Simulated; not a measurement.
The gradient vanishes at this geometry of CH5NSi.

```xyz
8

H      2.5152    -0.5371     0.0954
N      1.5167    -0.7870     0.0033
C      0.7639     0.2467     0.0768
Si    -1.1200    -0.0018    -0.0706
H      1.1665     1.2708     0.2220
H     -1.8065     1.3232     0.0413
H     -1.4418    -0.6157    -1.3937
H     -1.5938    -0.8989     1.0255
```
Charge 0, spin multiplicity 1.

A frequency calculation with PBE/def2-TZVP, restricted follows. What does it show?

First-order saddle, 96i cm⁻¹. Harmonic wavenumbers (cm⁻¹): 96i, 264, 470, 578, 699, 714, 878, 907, 910, 1107, 1158, 1350 (the lowest ones). The lowest imaginary mode moves mainly H8, H7, H6, H5. Stepping along it and relaxing lowers the energy by 2.64 kJ/mol: the bonds are kept (that point against this one: another conformation, H–Si–C–N torsions 0/121/122° against 60/180°), and the point group is then Cs (minimum). Another start of this set ends 59.6 kJ/mol lower than the final point ([H]/N=[SiH]/C; Cs).
